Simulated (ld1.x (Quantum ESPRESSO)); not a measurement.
# mercury (Hg): excitation energies, all-electron against PAW

- Element: Hg (Z = 80)
- Generator: ld1.x (Quantum ESPRESSO) 7.5
- Type: PAW
- Functional: PBE
- Relativity: scalar-relativistic
- Frozen core: [Kr] 4d10 4f14 5s2
- Valence charge: 18
- Reference configuration: 5p6 5d10 6s2 6p0
- Partial waves: 6s (bound): rcut 2.10, rcutus 2.70 bohr; 6s channel at 4.3 Ry: rcut 2.10, rcutus 2.70 bohr; 5p (bound): rcut 1.60, rcutus 1.70 bohr; 6p (bound, empty): rcut 1.60, rcutus 1.70 bohr; 5d (bound): rcut 1.65, rcutus 2.20 bohr; 5d channel at -0.3 Ry: rcut 1.65, rcutus 2.20 bohr
- Local potential: all-electron potential smoothed inside 2.45 bohr (lloc = -1)
- Core correction: Bessel-smoothed model core inside 1.75 bohr
- Augmentation charge: GAUSS, radius 1.40 bohr

Energies are relative to the spin-unpolarised reference configuration 5p6 5d10 6s2 6p0; without spin polarisation the order of configurations can differ from experiment. Not all tests gave a result: 4 of 7 tests not solved or not reliable. Left out of the table: 5p6 5d10 6s1 6p0 (pseudo-atom not self-consistent, printed error -2053 eV); 5p6 5d10 6s0 6p0 (solver errors, printed error -2385 eV); 5p6 5d9 6s0 6p0 (solver errors, printed error -1995 eV); 5p6 5d9 6s2 6p0 (solver errors, printed error -2693 eV).

| valence configuration | charge | ΔE all-electron (eV) | error AE − PS (meV) |
| --- | --- | --- | --- |
| 5p6 5d10 6s1.5 6p0 | +0.5 | 4.356 | +1.5 |
| 5p5 5d10 6s2 6p0 | +1 | 73.273 | -111 |
| 5p6 5d10 6s0 6p2 | 0 | 12.575 | +13 |

Levels in the configuration 5p6 5d10 6s0 6p2:

```json
{"level": "5p", "all-electron (eV)": "-70.698", "pseudo (eV)": "-70.718"}
{"level": "5d", "all-electron (eV)": "-13.818", "pseudo (eV)": "-13.830"}
{"level": "6p", "all-electron (eV)": "-2.870", "pseudo (eV)": "-2.869"}
```

Cost: the run behind this needed 5.3 s of wall time on one thread (processor not recorded).
